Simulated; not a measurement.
# C2H7BZn: where a starting geometry ends

The starting geometry of this gas-phase singlet was optimised with GFN2-xTB.

```yaml
atoms:
  - { symbol: C, position_ang: [-1.6249, 1.7405, -0.3681] }
  - { symbol: C, position_ang: [-0.0910, -0.4853, 0.0392] }
  - { symbol: B, position_ang: [-1.1729, 0.5511, 0.6036] }
  - { symbol: Zn, position_ang: [0.0131, 1.6316, 2.0530] }
  - { symbol: H, position_ang: [-2.1821, 2.5299, 0.1413] }
  - { symbol: H, position_ang: [-2.2969, 1.3451, -1.1311] }
  - { symbol: H, position_ang: [-0.7983, 2.2062, -0.9077] }
  - { symbol: H, position_ang: [-0.5698, -1.1513, -0.6796] }
  - { symbol: H, position_ang: [0.7342, -0.0108, -0.4952] }
  - { symbol: H, position_ang: [0.3345, -1.1319, 0.8095] }
  - { symbol: H, position_ang: [-1.9900, 0.1251, 1.3526] }
```

Task: Where would you expect an optimisation with B3LYP-D3(BJ)/def2-SVP to take it?

Result: It loosens into C2H7B + Zn, which stay close as a complex. Contacts that open: B3–Zn4 (2.16 → 2.69 Å).

The energy falls by 0.28 eV over 10 steps:

| step | E − E(last) (eV) |
| --- | --- |
| 1 | 0.281 |
| 2 | 0.120 |
| 3 | 0.016 |
| 4 | 0.014 |
| 5 | 0.004 |
| 6 | 0.002 |
| 7 | 0.000 |
| 8 | 0.000 |
| 9 | 0.000 |
| 10 | 0.000 |

Final geometry (Å):

```xyz
11

C    -1.6317    1.7401   -0.4029
C    -0.0883   -0.5002    0.0064
B    -1.2160    0.4970    0.4713
Zn    0.1202    1.7750    2.4283
H    -2.1973    2.5183    0.1317
H    -2.3287    1.3258   -1.1633
H    -0.8064    2.2067   -0.9638
H    -0.5982   -1.1861   -0.7044
H     0.7374   -0.0342   -0.5544
H     0.3239   -1.1414    0.8002
H    -1.9589    0.1491    1.3684
```

The end wasn't checked by frequencies. Run with an electronic-structure code, 26 s on 2 threads of Arm Neoverse V1 (shared host).
